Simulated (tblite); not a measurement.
Compound: 1,1,1,3,3,3-hexafluoro-2-propanol, C₃H₂F₆O.
Bonds: O1–C2, C2–C3, C3–F4, C3–F5, C3–F6, C2–C7, C7–F8, C7–F9, C7–F10. Hydrogens: H11 on O1; H12 on C2.

Computed with GFN2-xTB (tblite), gas phase: Langevin dynamics at 400 K from the optimised GFN2-xTB geometry, time step 0.5 fs, friction 0.01 fs⁻¹, 2000 steps. The instantaneous temperature is 2·E(kin)/(3Nk) with all 3N coordinates.

```json
{"t (fs)": "0", "T (K)": "349", "E(pot) above start (eV)": "0.000", "O1–C2 (Å)": "1.386", "C2–C3 (Å)": "1.546", "C3–F4 (Å)": "1.333", "C3–F5 (Å)": "1.344", "C3–F6 (Å)": "1.327", "O1–H11 (Å)": "0.967", "O1–C2–C3–F4 (°)": "-166"}
{"t (fs)": "50", "T (K)": "302", "E(pot) above start (eV)": "0.438", "O1–C2 (Å)": "1.372", "C2–C3 (Å)": "1.598", "C3–F4 (Å)": "1.292", "C3–F5 (Å)": "1.337", "C3–F6 (Å)": "1.360", "O1–H11 (Å)": "1.016", "O1–C2–C3–F4 (°)": "-163"}
{"t (fs)": "100", "T (K)": "244", "E(pot) above start (eV)": "0.399", "O1–C2 (Å)": "1.341", "C2–C3 (Å)": "1.577", "C3–F4 (Å)": "1.367", "C3–F5 (Å)": "1.335", "C3–F6 (Å)": "1.333", "O1–H11 (Å)": "0.983", "O1–C2–C3–F4 (°)": "-167"}
{"t (fs)": "150", "T (K)": "324", "E(pot) above start (eV)": "0.200", "O1–C2 (Å)": "1.376", "C2–C3 (Å)": "1.561", "C3–F4 (Å)": "1.286", "C3–F5 (Å)": "1.327", "C3–F6 (Å)": "1.353", "O1–H11 (Å)": "0.959", "O1–C2–C3–F4 (°)": "-172"}
{"t (fs)": "200", "T (K)": "323", "E(pot) above start (eV)": "0.208", "O1–C2 (Å)": "1.406", "C2–C3 (Å)": "1.562", "C3–F4 (Å)": "1.337", "C3–F5 (Å)": "1.353", "C3–F6 (Å)": "1.368", "O1–H11 (Å)": "0.939", "O1–C2–C3–F4 (°)": "-169"}
{"t (fs)": "250", "T (K)": "186", "E(pot) above start (eV)": "0.303", "O1–C2 (Å)": "1.381", "C2–C3 (Å)": "1.546", "C3–F4 (Å)": "1.329", "C3–F5 (Å)": "1.378", "C3–F6 (Å)": "1.335", "O1–H11 (Å)": "0.925", "O1–C2–C3–F4 (°)": "-173"}
{"t (fs)": "300", "T (K)": "263", "E(pot) above start (eV)": "0.482", "O1–C2 (Å)": "1.383", "C2–C3 (Å)": "1.608", "C3–F4 (Å)": "1.344", "C3–F5 (Å)": "1.294", "C3–F6 (Å)": "1.287", "O1–H11 (Å)": "0.982", "O1–C2–C3–F4 (°)": "-172"}
{"t (fs)": "350", "T (K)": "392", "E(pot) above start (eV)": "0.311", "O1–C2 (Å)": "1.351", "C2–C3 (Å)": "1.541", "C3–F4 (Å)": "1.382", "C3–F5 (Å)": "1.317", "C3–F6 (Å)": "1.364", "O1–H11 (Å)": "0.991", "O1–C2–C3–F4 (°)": "-162"}
{"t (fs)": "400", "T (K)": "439", "E(pot) above start (eV)": "0.521", "O1–C2 (Å)": "1.383", "C2–C3 (Å)": "1.583", "C3–F4 (Å)": "1.317", "C3–F5 (Å)": "1.441", "C3–F6 (Å)": "1.310", "O1–H11 (Å)": "0.971", "O1–C2–C3–F4 (°)": "-145"}
{"t (fs)": "450", "T (K)": "565", "E(pot) above start (eV)": "0.590", "O1–C2 (Å)": "1.434", "C2–C3 (Å)": "1.655", "C3–F4 (Å)": "1.361", "C3–F5 (Å)": "1.293", "C3–F6 (Å)": "1.321", "O1–H11 (Å)": "0.965", "O1–C2–C3–F4 (°)": "-141"}
{"t (fs)": "500", "T (K)": "473", "E(pot) above start (eV)": "0.586", "O1–C2 (Å)": "1.361", "C2–C3 (Å)": "1.539", "C3–F4 (Å)": "1.399", "C3–F5 (Å)": "1.367", "C3–F6 (Å)": "1.365", "O1–H11 (Å)": "0.936", "O1–C2–C3–F4 (°)": "-160"}
{"t (fs)": "550", "T (K)": "361", "E(pot) above start (eV)": "0.410", "O1–C2 (Å)": "1.429", "C2–C3 (Å)": "1.526", "C3–F4 (Å)": "1.324", "C3–F5 (Å)": "1.344", "C3–F6 (Å)": "1.342", "O1–H11 (Å)": "0.971", "O1–C2–C3–F4 (°)": "-152"}
{"t (fs)": "600", "T (K)": "278", "E(pot) above start (eV)": "0.609", "O1–C2 (Å)": "1.428", "C2–C3 (Å)": "1.584", "C3–F4 (Å)": "1.360", "C3–F5 (Å)": "1.303", "C3–F6 (Å)": "1.277", "O1–H11 (Å)": "0.963", "O1–C2–C3–F4 (°)": "-134"}
{"t (fs)": "650", "T (K)": "386", "E(pot) above start (eV)": "0.310", "O1–C2 (Å)": "1.384", "C2–C3 (Å)": "1.527", "C3–F4 (Å)": "1.401", "C3–F5 (Å)": "1.302", "C3–F6 (Å)": "1.334", "O1–H11 (Å)": "1.005", "O1–C2–C3–F4 (°)": "-141"}
{"t (fs)": "700", "T (K)": "323", "E(pot) above start (eV)": "0.338", "O1–C2 (Å)": "1.414", "C2–C3 (Å)": "1.537", "C3–F4 (Å)": "1.299", "C3–F5 (Å)": "1.381", "C3–F6 (Å)": "1.358", "O1–H11 (Å)": "1.006", "O1–C2–C3–F4 (°)": "-152"}
{"t (fs)": "750", "T (K)": "359", "E(pot) above start (eV)": "0.353", "O1–C2 (Å)": "1.414", "C2–C3 (Å)": "1.607", "C3–F4 (Å)": "1.365", "C3–F5 (Å)": "1.295", "C3–F6 (Å)": "1.372", "O1–H11 (Å)": "1.002", "O1–C2–C3–F4 (°)": "-154"}
{"t (fs)": "800", "T (K)": "361", "E(pot) above start (eV)": "0.520", "O1–C2 (Å)": "1.344", "C2–C3 (Å)": "1.683", "C3–F4 (Å)": "1.324", "C3–F5 (Å)": "1.372", "C3–F6 (Å)": "1.377", "O1–H11 (Å)": "0.976", "O1–C2–C3–F4 (°)": "-142"}
{"t (fs)": "850", "T (K)": "363", "E(pot) above start (eV)": "0.499", "O1–C2 (Å)": "1.395", "C2–C3 (Å)": "1.510", "C3–F4 (Å)": "1.388", "C3–F5 (Å)": "1.389", "C3–F6 (Å)": "1.364", "O1–H11 (Å)": "0.932", "O1–C2–C3–F4 (°)": "-156"}
{"t (fs)": "900", "T (K)": "387", "E(pot) above start (eV)": "0.466", "O1–C2 (Å)": "1.363", "C2–C3 (Å)": "1.533", "C3–F4 (Å)": "1.398", "C3–F5 (Å)": "1.317", "C3–F6 (Å)": "1.310", "O1–H11 (Å)": "0.937", "O1–C2–C3–F4 (°)": "-168"}
{"t (fs)": "950", "T (K)": "412", "E(pot) above start (eV)": "0.480", "O1–C2 (Å)": "1.371", "C2–C3 (Å)": "1.631", "C3–F4 (Å)": "1.290", "C3–F5 (Å)": "1.361", "C3–F6 (Å)": "1.319", "O1–H11 (Å)": "0.977", "O1–C2–C3–F4 (°)": "-151"}
{"t (fs)": "1000", "T (K)": "391", "E(pot) above start (eV)": "0.498", "O1–C2 (Å)": "1.401", "C2–C3 (Å)": "1.536", "C3–F4 (Å)": "1.386", "C3–F5 (Å)": "1.342", "C3–F6 (Å)": "1.295", "O1–H11 (Å)": "1.000", "O1–C2–C3–F4 (°)": "-160"}
```

**Question.** From 500 fs on, how do temperature and potential energy compare with equipartition?

**Answer.** The mean temperature of these 11 frames is 372 K against the target 400 K, and the mean potential energy 0.46 eV against 30 × kT/2 = 0.52 eV for 30 classical harmonic modes. For 12 atoms in a canonical ensemble the temperature itself scatters by T·√(2/(3N)) = 94 K; here its standard deviation is 47 K. The whole run lasts only 10 friction times of 100 fs, so these averages carry a wide statistical error.

**Question.** What are the kinetic and total energies of the listed frame with the highest potential energy?

**Answer.** The one at 600 fs, 0.609 eV above the start. Its kinetic energy is 3NkT/2 = 0.432 eV at 278 K, so the sum is 1.04 eV; over the listed frames the sum runs from 0.54 to 1.47 eV, since the thermostat adds and removes energy.

**Question.** How much do the listed bonds fluctuate from 500 fs on?

**Answer.** 
```tsv
bond	at the start (Å)	mean (Å)	standard deviation (Å)
O1–C2	1.386	1.391	0.028
C2–C3	1.546	1.565	0.052
C3–F4	1.333	1.358	0.040
C3–F5	1.344	1.343	0.032
C3–F6	1.327	1.338	0.032
O1–H11	0.967	0.973	0.027
```

The motion is classical and holds no zero-point motion.

What follows is the cost of the whole dynamics run. The run took 11 s on one thread of an Arm Neoverse V1, no GPU, shared host, and the process peaked at 0.18 GiB of memory.
